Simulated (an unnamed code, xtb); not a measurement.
Relative energy of two structures of CHAlBCl

Structure a: a singlet given by its coordinates. Structure b: `[Cl][Al]1[B]=[CH]1`, a singlet. Both are isolated molecules in the gas phase, relaxed with r2SCAN-D4/def2-SVP.

a (Å):

```yaml
atoms:
  - { symbol: C, position_ang: [-0.0809, -2.3641, -2.3584] }
  - { symbol: Al, position_ang: [1.2493, -1.6034, -1.4470] }
  - { symbol: B, position_ang: [-0.6730, -1.1401, -2.6394] }
  - { symbol: Cl, position_ang: [2.9072, -1.0102, -0.3395] }
  - { symbol: H, position_ang: [-1.3208, -0.1979, -2.9786] }
```

Close contacts (Å): C1–Al2 1.78, C1–B3 1.39, Al2–B3 2.31, Al2–Cl4 2.08, B3–H5 1.19.

b (Å):

```yaml
atoms:
  - { symbol: C, position_ang: [0.9059, -0.7729, 0.5308] }
  - { symbol: Al, position_ang: [-0.1413, 0.4372, -0.6758] }
  - { symbol: B, position_ang: [1.1430, -0.9824, -0.8233] }
  - { symbol: Cl, position_ang: [-1.5366, 1.9867, -0.6988] }
  - { symbol: H, position_ang: [0.9743, -0.8915, 1.6133] }
```

Energies in hartree; the thermal terms are from r2SCAN-D4/def2-SVP harmonic frequencies (ideal gas, rigid rotor, one conformer each, 600 K, 1 atm) and include the zero-point energy:

```
                                a           b
E, CCSD(T)/def2-TZVPP  −765.122299  −765.116121
    zero-point energy     0.017649     0.018953
         H(600 K) − E     0.032828     0.033912
         G(600 K) − E    −0.049234    −0.047353
```

Problem. Work out ΔE, ΔE₀, ΔH and ΔG for a → b in kJ/mol (1 Eh = 2625.50 kJ/mol) and the equilibrium ratio [b]/[a].

Solution. 1. ΔE = −765.116121 − (−765.122299) = +0.006178 Eh = +16.22 kJ/mol.
2. ΔE₀ = ΔE + ΔZPE = +0.006178 + (+0.001304) Eh = +19.64 kJ/mol.
3. ΔH = ΔE + (+0.001084) Eh = +19.07 kJ/mol.
4. ΔG = ΔE + (+0.001881) Eh = +21.16 kJ/mol, so ΔS = (ΔH − ΔG)/T = −3.5 J/(mol K).
5. kT = 1.9001 mEh, so K = [b]/[a] = exp(−ΔG/kT) = exp(−4.24) ≈ 0.014.

Structure a is favoured at this temperature. An error of 4 kJ/mol in ΔG would change K by a factor of 2.2. Mirror images and further conformers aren't counted.

Other levels gave ΔE = +14.2 (r2SCAN-D4/def2-SVP); +29.4 (HF/def2-TZVPP); +23.0 (MP2/def2-TZVPP) kJ/mol. The correlated steps freeze 12 core orbitals. Programs: unnamed code.
